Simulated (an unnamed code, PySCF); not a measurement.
Isomers of C2H6O2. Gas-phase values, no solvent. One relaxed conformer stands for each flexible species; it need not be the lowest. Strings in code marks are SMILES.

Quantity: electronic energy of isomers of C2H6O2 relative to `CC(O)O` (O–C–O–H torsion 74°, O–C–O–H torsion -74°), in kcal/mol.

Level 1: LDA/cc-pVTZ // PBE0-D3(BJ)/def2-TZVP (unnamed code)
Level 2: PBE0/cc-pVTZ // PBE0-D3(BJ)/def2-TZVP (unnamed code)
Level 3: B3LYP/3-21G // PBE0-D3(BJ)/def2-TZVP (PySCF)
Level 4: HF/3-21G // PBE0-D3(BJ)/def2-TZVP (PySCF)

```
species                                            level 1  level 2  level 3  level 4
-------------------------------------------------  -------  -------  -------  -------
`COCO` (C–O–C–O torsion 68°, O–C–O–H torsion 64°)     12.4     12.1     4.63     6.05
`OCCO`                                                9.15     8.70     8.44     9.35
```
